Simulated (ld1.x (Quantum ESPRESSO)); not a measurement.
## Debugging a pseudopotential input (uranium, ld1.x (Quantum ESPRESSO) 7.5)

Command:

```bash
ld1.x < U.in > U.out
```

Input:

```
&input
   title='U', zed=92., rel=0, dft='PBESOL', iswitch=3,
   config='[Rn] 5f2.5 6d1.5 7s2 7p0',
   nld=4, rlderiv=4.30, eminld=-5.0, emaxld=5.0, deld=0.02
 /
 &inputp
   pseudotype=3, tm=.true., lloc=-2, rcloc=2.95,
   nlcc=.true., new_core_ps=.true.,
   which_augfun='PSQ', rmatch_augfun=1.60,
   file_pseudopw='U.UPF', file_wfcaegen='ae.wfc', file_wfcncgen='nc.wfc', file_beta='beta', file_chi='chi', file_wfcusgen='us.wfc'
 /
8
6S  1  0   2.00   0.00  2.10  2.40  0.0
7S  2  0   2.00   0.00  2.10  2.40  0.0
6P  2  1   7.00   0.00  2.40  2.60  0.0
7P  3  1   0.00   0.00  2.40  2.60  0.0
6D  3  2   1.50   0.00  3.55  3.95  0.0
6D  3  2   0.00   0.10  3.55  3.95  0.0
5F  4  3   2.50   0.00  1.55  1.70  0.0
5F  4  3   0.00  -0.25  1.55  1.70  0.0
 &test
   configts(1)='5f2.5 6s2 6p6 6d1.5 7s2 7p0'
 /
```

Output:

```
Program LD1 v.7.5

 %%%%%%%%%%%%%%%%%%%%%%%%%%%%%%%%%%%%%%%%%%%%%%%%%%%%%%%%%%%%%%%%%%%%%%%%%%%%%%
     Error in routine read_psconfig (3):
     occupations (l) wrong
 %%%%%%%%%%%%%%%%%%%%%%%%%%%%%%%%%%%%%%%%%%%%%%%%%%%%%%%%%%%%%%%%%%%%%%%%%%%%%%

     stopping ...
```

This input was made by a single change from one that runs to its end. What was changed?

The change: occupation of 6P in the list raised by one against config. The program refuses the input: "read_psconfig: occupations (l) wrong".
